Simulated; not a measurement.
All-electron atom: Po+ in [Xe] 4f12.5 5d10 6s2 6p4.5 (fractional occupations, a model configuration).

Method: Dirac Kohn-Sham, PBE, spin-unpolarised, spherical densities, finite nucleus; open shells fill j = l - 1/2 first; Fermi nuclear charge, rms radius 5.5628 fm; computed with a radial shooting solver on a logarithmic mesh with Libxc functionals.

Energy parts (eV):
total: -604913.95
kinetic: 709928.08
electron-nucleus: -1532850.02
Hartree: 229023.73
exchange-correlation: -11015.74

Orbitals (lengths in bohr, moments of r in powers of bohr):
orbital	occ.	eigenvalue (eV)	<r>	<r^2>
1s1/2	2	-93076.08	0.01554	0.0003358
2s1/2	2	-16820.84	0.06469	0.005021
2p1/2	2	-16178.07	0.05292	0.003518
2p3/2	4	-13722.49	0.06209	0.004696
3s1/2	2	-4118.663	0.1681	0.03249
3p1/2	2	-3826.055	0.1587	0.02945
3p3/2	4	-3274.361	0.1754	0.03572
3d3/2	4	-2793.400	0.1521	0.02716
3d5/2	6	-2676.951	0.1571	0.02885
4s1/2	2	-988.6637	0.3686	0.1535
4p1/2	2	-860.4466	0.3688	0.1549
4p3/2	4	-721.9363	0.4030	0.1845
4d3/2	4	-513.0169	0.4045	0.1888
4d5/2	6	-486.9760	0.4152	0.1987
4f5/2	6	-215.8053	0.4170	0.2059
4f7/2	6.5	-209.5831	0.4226	0.2113
5s1/2	2	-195.7808	0.7952	0.7075
5p1/2	2	-149.5073	0.8392	0.7921
5p3/2	4	-120.5045	0.9211	0.9542
5d3/2	4	-53.7991	1.090	1.361
5d5/2	6	-49.8472	1.124	1.449
6s1/2	2	-28.2623	1.916	4.119
6p1/2	2	-17.3900	2.246	5.712
6p3/2	2.5	-13.9883	2.528	7.239

The highest occupied level is 6p3/2 at -13.988 eV. The electron density at the nucleus is 3.217e+06 e/bohr^3. Summed over all electrons, <r^2> = 65.21 bohr^2, which gives a Langevin (diamagnetic) susceptibility term of -51.6 x 10^-6 cm^3/mol. The density falls to 0.001 e/bohr^3 at r = 4.31 bohr.

Run time: the run behind this took 0.22 s of wall time on one thread (processor not recorded).
